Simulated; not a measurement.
Reactions of CH$_{5}$AlF$_{2}$Si (`[CH3][Al]([F])[SiH2]F`).

Gas-phase electronic energies from the program, PBE0-D4/def2-TZVP geometries. CCSD(T)/CBS adds triple-zeta CCSD(T) − MP2 to the extrapolated MP2 energy (def2 sets, frozen cores). This one scheme is used for every species. For Ge outer-core shells are correlated without core-valence functions, which leaves a few kJ/mol of doubt a bond. Scalar relativity is left out up to krypton. One conformer a species, not always the lowest. Close contacts that the SMILES don't draw, and that count in the energies: Al···F 1.99 Å in `F[CH](F)[AlH][SiH3]`.

```json
{"reaction": "`[CH3][Al]([F])[SiH2]F` → `F[CH](F)[AlH][SiH3]`", "HF/CBS(def2) (kJ/mol)": "502"}
{"reaction": "`[CH3][Al]([F])[SiH2]F` + NH₃ → `[CH3][Al]([NH2])[SiH2]F` + H–F", "HF/CBS(def2) (kJ/mol)": "107"}
{"reaction": "`[CH3][Al]([F])[SiH2]F` → `[F][AlH][CH](F)[SiH3]`", "HF/CBS(def2) (kJ/mol)": "255"}
{"reaction": "`[CH3][Al]([F])[SiH2]F` → `C[SiH2][Al]([F])[F]`", "HF/CBS(def2) (kJ/mol)": "-61"}
{"reaction": "`[CH3][Al]([F])[SiH2]F` + `CC(=O)O[SiH2]F` → `C[C](=O)[Al]([CH3])[F]` + `F[SiH2]O[SiH2]F`", "HF/CBS(def2) (kJ/mol)": "-105"}
{"reaction": "`[CH3][Al]([F])[SiH2]F` + H₂ → `[CH3][AlH][SiH2]F` + H–F", "HF/CBS(def2) (kJ/mol)": "171"}
{"reaction": "`[CH3][Al]([F])[SiH2]F` + `BC(=C)[O][GeH3]` → `BC(=C)O[SiH2]F` + `[CH3][Al]([F])[GeH3]`", "HF/CBS(def2) (kJ/mol)": "-123"}
{"reaction": "`[CH3][Al]([F])[SiH2]F` + ethanol → `CC[SiH2]F` + `[CH3][Al]([OH])[F]`", "HF/CBS(def2) (kJ/mol)": "-234"}
{"reaction": "`[CH3][Al]([F])[SiH2]F` + H₂S → `[CH3][Al]([F])[SH]` + `F[SiH3]`", "HF/CBS(def2) (kJ/mol)": "-135"}
{"reaction": "`[CH3][Al]([F])[SiH2]F` + `BBO` → `[CH3][Al]([F])[BH]O` + `B[SiH2]F`", "HF/CBS(def2) (kJ/mol)": "33"}
```

(1) Give the CCSD(T)/CBS values in the same order. (Best estimate.)

Largest T1 diagnostic: 0.014, for `C[C](=O)[Al]([CH3])[F]`.

Results:

(1) Computed: 494, 92, 254, -69, -97, 176, -121, -238, -127, 30 kJ/mol.

Wall-clock times of runs on species here (2 to 12 atoms): PBE0-D4/def2-TZVP relaxation (24 runs), 0.15 s to 1.7 min each on 2 to 4 threads, plus one NVIDIA H100 GPU for one of the runs; PBE0-D4/def2-TZVP vibrational analysis (16 runs), 0.15 s to 4.9 min each on 2 to 4 threads, plus one NVIDIA H100 GPU for one of the runs. They ran on various AMD EPYC, Arm Neoverse and Intel Xeon processors (where recorded). Some hosts and some GPUs were shared, so the times are rough. The program was a development build.
